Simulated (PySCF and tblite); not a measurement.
Results of a calculation; reference values are marked as such.
C7H7N, numbered as in [CH2:1]=[CH:2][c:3]1[cH:4][cH:5][cH:6][cH:7][n:8]1.

The ensemble was built from 60 distance-geometry starts (ETKDG and KDG, MMFF94s, GFN2-xTB) and rests on GFN2-xTB geometries. Weights use PBE0-D3(BJ)/def2-SVP (IEF-PCM, chloroform) energies plus GFN2-xTB zero-point and thermal terms (modes under about 100 cm⁻¹ blended into free rotors). Symmetry numbers and mirror images are counted. Conformers within 3 kcal/mol (GFN2-xTB free energy) were kept, 10 at most. (PySCF 2.14, tblite 0.8.)

Torsions listed: C1–C2–C3–N8.

```
conformer  shape  symmetry  dipole D
        1   180°        Cs      2.55
        2     0°        Cs      2.36
```

Problem. Which of these conformers is the most populated at 298.15 K, and with what share?

Solution. Conformer 2, about 82 %.

Problem. Give the DFT energies and free energies relative to the lowest, and all weights.

Solution. 
| conformer | shape | E(DFT) kcal/mol | G(298.15 K) kcal/mol | weight % |
| --- | --- | --- | --- | --- |
| 1 | 180° | 0.96 | 0.90 | 18.1 |
| 2 | 0° | 0.00 | 0.00 | 81.9 |

Problem. How does its share change from 250 K to 373.15 K?

Solution. From 86 % to 77 %; the mixing entropy goes from 0.81 to 1.07 cal/(mol K).

Cost: the run behind this (15 atoms in its input) needed 80 s of wall time on one thread of Intel Xeon 6975P-C. The host was shared, so the time is rough.
